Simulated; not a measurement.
Cn I, 112 electrons, occupied as [Rn] 5f14 6d10 7s2 (a chosen configuration; the ground configuration is not known). Calculated with a radial shooting solver on a logarithmic mesh with Libxc functionals: Dirac Kohn-Sham, exchange-only LDA, spin-unpolarised, spherical densities, finite nucleus; Fermi nuclear charge, rms radius 6.07 fm.

Radial electron density D(r) = 4 pi r^2 rho(r):

r (bohr),D(r) (e/bohr)
0.001078,79.51
0.001521,108.5
0.002163,142.3
0.003076,175.3
0.004373,198.7
0.006219,203.1
0.008772,187.8
0.01247,170.5
0.01774,181.6
0.02522,217.7
0.03586,220.9
0.05058,189.8
0.07192,212.9
0.1023,220.9
0.1454,161.7
0.2068,180.4
0.2916,122.5
0.4147,73.58
0.5897,67.42
0.8384,36.13
1.192,18.98
1.695,9.399
2.391,3.755
3.4,0.9417
4.835,0.1171
6.874,0.005530

D(r) has 5 maxima, at r = 0.00560, 0.0308, 0.0893, 0.210, 0.483 bohr, and minima at 0.0134, 0.0539, 0.154, 0.415 bohr, inside which lie 2.25, 10.52, 30.33, 63.64 electrons.

The run behind this took 0.21 s on one thread (processor not recorded).
